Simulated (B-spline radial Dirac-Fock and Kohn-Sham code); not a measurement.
## Form factor and incoherent scattering function of No⁷²⁺

System: No⁷²⁺, configuration [Ar] 3d10 4s2.

Calculated with a B-spline atomic structure program, using Dirac-Fock orbitals of the configuration average with a finite nucleus. f₀ is the Fourier transform of the spherical electron density, S the Waller-Hartree incoherent function, and s = sin θ/λ. The electron scattering factor follows from the Mott-Bethe formula f_e = 0.023934 Å⁻¹·(Z − f₀)/s².

```
s (Å⁻¹)      f₀       S  f_e (Å)
      0  30.000   0.000        –
   0.05  29.991   0.010  689.381
    0.1  29.966   0.039  172.407
   0.15  29.923   0.087   76.671
    0.2  29.863   0.154   43.163
   0.25  29.787   0.240   27.654
    0.3  29.694   0.343   19.229
   0.35  29.585   0.463   14.148
    0.4  29.460   0.600   10.851
   0.45  29.319   0.751    8.590
    0.5  29.163   0.916    6.973
    0.6  28.808   1.285    4.866
    0.7  28.398   1.697    3.595
    0.8  27.938   2.142    2.770
    0.9  27.432   2.613    2.203
      1  26.887   3.102    1.798
    1.1  26.306   3.601    1.497
    1.2  25.695   4.106    1.268
    1.4  24.406   5.117    0.948
    1.6  23.058   6.115    0.738
    1.8  21.688   7.093    0.593
      2  20.326   8.051    0.489
    2.5  17.096  10.345    0.325
      3  14.267  12.440    0.233
    3.5  11.907  14.282    0.176
      4  10.008  15.896    0.138
      5   7.404  18.629    0.091
      6   5.963  20.825    0.064
```

f₀ starts at the number of electrons, 30, and has fallen to half at s ≈ 2.87 Å⁻¹. The sum of ⟨r²⟩ over the electrons is 0.4657 bohr². For an ion f_e diverges as s goes to zero, because of the net charge.
